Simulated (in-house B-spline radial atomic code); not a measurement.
**Ionising the uranium ion U³⁺ with different functionals**

Computed with a B-spline radial code for spherical atoms: scalar-relativistic (spin-free X2C) Hamiltonian, Fermi nucleus of rms radius 5.8571 fm, spin-polarised at highest spin, spherical fractional occupations for the functionals, the average over the highest-spin determinants for Hartree-Fock. The ionisation energy is the difference of two self-consistent energies, [Rn] 5f3 → [Rn] 5f2, without Breit or QED terms; ε is the level of the shell that loses the electron (its least bound occupied spin orbital). There is no spin-orbit coupling in this Hamiltonian.

Hybrids are left out here: with spherical fractional occupations of an open shell their exact exchange keeps a self-interaction that integer-occupation calculations don't have.

```tsv
method	rung	ΔSCF (eV)	-ε(5f) (eV)
Hartree-Fock	Hartree-Fock	30.49	32.21
LDA VWN5	LDA	33.37	26.53
LDA PW92	LDA	33.36	26.52
LDA exchange-only	LDA	?	?
PBE	GGA	33.17	26.34
PBEsol	GGA	33.19	26.36
BLYP	GGA	32.91	26.09
RPBE	GGA	33.13	26.30
PW91	GGA	33.23	26.40
BP86	GGA	33.23	26.40
AM05	GGA	33.20	26.35
OLYP	GGA	?	?
TPSS	meta-GGA	33.00	26.18
SCAN	meta-GGA	33.02	26.26
r2SCAN	meta-GGA	32.88	26.09
revTPSS	meta-GGA	33.02	26.20
```

What does OLYP give?

ΔSCF 33.47 eV, and -ε(5f) = 26.58 eV.

What does LDA exchange-only give?

ΔSCF 31.81 eV, and -ε(5f) = 25.05 eV.

How do they compare with the NIST value?

NIST lists 37 eV ± 1 (measured, ground level to ground level). Errors run from -6.21 to -3.23 eV. The correlated functionals all miss on the same side by more than they spread, so the cause is common to them (spin-orbit coupling, Breit-QED terms, multiplet and fine-structure energies, or a listed next ion that isn't the cheapest removal here) and closeness doesn't rank the functionals. Hartree-Fock also lacks correlation.

Timing: 16 timed runs behind this took 0.36 to 0.65 s of wall time each (median 0.4 s), on one thread (processor not recorded).
